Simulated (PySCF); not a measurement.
Metal–ligand bonds in Zr(F)3–Y. Gas-phase values, no solvent. One relaxed conformer stands for each flexible species; it need not be the lowest. Multiplicities are imposed; where one is given, others were not computed. Strings in code marks are SMILES.

The HOMO–LUMO gap from two functionals at the same geometries (TPSS-D3(BJ)/def2-SVP), both in PySCF: PBE-D3(BJ)/def2-TZVP and B3LYP-D3(BJ)/def2-TZVP. B3LYP has the VWN-RPA correlation part, as in Gaussian. 

| species | PBE-D3(BJ)/def2-TZVP (eV) | B3LYP-D3(BJ)/def2-TZVP (eV) |
|---|---|---|
| Y = F ([Zr(F)4]) | 7.78 | 10.12 |
| Y = Br ([Zr(F)3(Br)]) | 5.10 | 6.72 |
| Y = OH ([Zr(F)3(OH)]) | 6.76 | 8.86 |
| Y = N(CH3)2 ([Zr(F)3(N(CH3)2)]) | 3.82 | 5.56 |

Over these rows, drawn at random from the members with no instability flagged (it was tested for open shells, ions and some series alone), PBE minus B3LYP-D3(BJ): mean -1.95 eV, from -2.34 eV to -1.62 eV.
